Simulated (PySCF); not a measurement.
TDDFT excited states: C2H3CuO2

Species: Cu(CO)(OMe), C2H3CuO2 (singlet state).
SMILES: `C[O][Cu]<-[C-]#[O+]`

Level of theory: TDDFT wB97X-D/def2-SVPD, vertical, gas phase, core orbitals frozen in the response in PySCF. Geometry: PBE0-D3(BJ)/def2-SVP; no solvent, vibrations or thermal averaging.

| state | E (eV) | ν̃ (cm⁻¹) | f | main configurations (H = HOMO, L = LUMO) |
| --- | --- | --- | --- | --- |
| S1 | 3.49 | 28180 | 0.0003 | H→L (90%) |
| S2 | 3.66 | 29510 | 0.0085 | H-1→L (54%), H→L+1 (37%) |
| S3 | 3.70 | 29830 | 0.0068 | H-1→L+1 (86%) |
| S4 | 4.21 | 33980 | 0.113 | H→L+1 (46%), H-2→L (28%), H-1→L (23%) |
| S5 | 4.76 | 38430 | 0.014 | H-2→L+1 (89%) |
| S6 | 5.08 | 40990 | 0.172 | H-2→L (64%), H-1→L (18%), H→L+1 (12%) |
| S7 | 5.15 | 41530 | 0.0001 | H-4→L (50%), H-3→L+1 (40%) |
| S8 | 5.15 | 41530 | 0.0001 | H-3→L (50%), H-4→L+1 (41%) |
| S9 | 5.37 | 43340 | 0.0030 | H-3→L+1 (48%), H-4→L (39%) |
| S10 | 5.38 | 43350 | 0.0044 | H-4→L+1 (48%), H-3→L (39%) |
| S11 | 5.62 | 45330 | 0.017 | H→L+2 (66%), H→L+4 (14%) |
| S12 | 5.74 | 46310 | 0.0002 | H-5→L+1 (42%), H-6→L (37%) |
| S13 | 5.83 | 47060 | 0.0021 | H-5→L (35%), H-1→L+2 (29%), H-6→L+1 (15%) |
| S14 | 5.87 | 47370 | 0.0040 | H-6→L (41%), H-5→L+1 (39%) |

Triplets, Tamm–Dancoff:

```
state  E (eV)  λ (nm)  main configurations (H = HOMO, L = LUMO)
   T1    3.29   376.9                 H→L+1 (85%), H-6→L+1 (9%)
   T2    3.41   364.0                   H→L (82%), H-1→L+1 (8%)
   T3    3.49   355.0                   H-1→L (80%), H-5→L (8%)
   T4    3.56   348.4                   H-1→L+1 (76%), H→L (9%)
```

The lowest singlet lies at 3.49 eV (355 nm, ultraviolet) and is dark (f under 0.0005); its leading configuration is HOMO→LUMO (90%). The strongest level in the table is S6 at 5.08 eV (244 nm, f = 0.172). S7/S8 and S9/S10 lie within about 0.01 eV of each other in each set. For S1 the Löwdin share of copper is 9% in HOMO and 22% in LUMO; for S6 the Löwdin share of copper is 74% in HOMO-2 and 22% in LUMO. Orbital energies (eV): HOMO-3 -11.57, HOMO-2 -10.71, HOMO-1 -8.53, HOMO -8.32, LUMO -0.59, LUMO+1 -0.54, LUMO+2 1.54. Of the 14 states listed, 4 reach f = 0.01 and 4 stay under 0.0005. Weighted by f, the mean energy of these states is 4.77 eV. No computed singlet lies in the visible range (380 to 750 nm); the lowest, at 355 nm, stands 0.23 eV above its violet end (3.26 eV). Orbitals of the list HOMO-3 to LUMO+2 that lie within 0.01 eV of each other are written together with a slash and their weights summed (≥ marks a lower bound); for degenerate orbitals outside that list single weights are arbitrary. Singlets were solved by full linear response, triplets in the Tamm–Dancoff approximation. The highest level found (5.91 eV, f 0.015 so far) is left out, since the window may have cut off a degenerate partner.

The TDDFT wB97X-D/def2-SVPD run behind this (8 atoms in its input) took 72 s (wall time) on one thread of Intel Xeon at 2.5 GHz, with a peak memory of 0.67 GiB. The host was shared with other jobs, which can slow a run.
